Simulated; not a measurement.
Computed with an electronic-structure code on PBE0-D4/def2-TZVP structures; ΔE is electronic, products minus reactants. CCSD(T)/CBS is the MP2 limit (def2-TZVPP, def2-QZVPP) plus CCSD(T) − MP2 in def2-TZVPP, frozen cores. This one scheme is used for every species. Functionals use def2-TZVPP. B3LYP here is the variant with VWN-RPA as its local correlation; programs differ in this. def2 core potentials past Kr. For Zr outer-core shells are correlated without core-valence functions, which leaves a few kJ/mol of doubt a bond. One conformer a species, not always the lowest.

Reaction (formal exchange of groups at a Zr–C bond): `C#[C][Zr]([F])([Cl])[Cl]` + `FCCCl` → `[F][Zr]([Cl])([Cl])[Cl]` + `C#CCCF`

```tsv
level	ΔE (kcal/mol)	difference from CCSD(T)/CBS
PBE-D4	-41.3	-0.5
r2SCAN-D4	-42.3	-1.5
PBE0-D4	-42.5	-1.7
B3LYP-D4	-41.5	-0.7
ωB97X-V	-41.8	-1.0
ωB97M-V	-41.5	-0.7
B2PLYP	-41.1	-0.3
PBE	-41.2	-0.4
r2SCAN	-42.3	-1.5
PBE0	-42.4	-1.6
B3LYP	-41.4	-0.6
HF/def2-TZVPP	-41.9	-1.1
MP2/def2-TZVPP	-41.0	-0.2
SCS-MP2/def2-TZVPP	-39.7	1.1
CCSD/def2-TZVPP	-40.2	0.6
CCSD(T)/def2-TZVPP	-39.7	1.1
HF/def2-QZVPP	-42.2	-1.4
MP2/def2-QZVPP	-41.7	-0.9
SCS-MP2/def2-QZVPP	-40.5	0.3
HF/CBS(def2)	-42.3	-1.5
MP2/CBS(def2)	-42.1	-1.3
CCSD/CBS(def2)	-41.3	-0.5
CCSD(T)/CBS	-40.8	0
```

Largest T1 diagnostic among the species: 0.016.

In def2-TZVPP, CCSD(T) changes the Hartree–Fock value by +2.2 kcal/mol (the triples alone add +0.5 kcal/mol) and MP2 changes it by +0.9 kcal/mol. From PBE to PBE0 (25 % exact exchange), in def2-TZVPP and without D4, ΔE moves by −1.2 kcal/mol.

CCSD(T)/CBS has its own doubt, a few kJ/mol and more with outer-core shells, so smaller differences from it don't rank the levels.

Wall-clock times of runs on species here (5 to 10 atoms): PBE-D4/def2-TZVPP single point (4 runs), 1.8 to 3.3 s each on 2 to 4 threads; CCSD(T)/def2-TZVPP single point (4 runs), 2.2 s to 4.9 min each on 2 to 4 threads, plus one NVIDIA H100 GPU for one of the runs. They ran on AMD EPYC 7R13 or Arm Neoverse V1 (where recorded). Some hosts and some GPUs were shared, so the times are rough. The program was a development build.
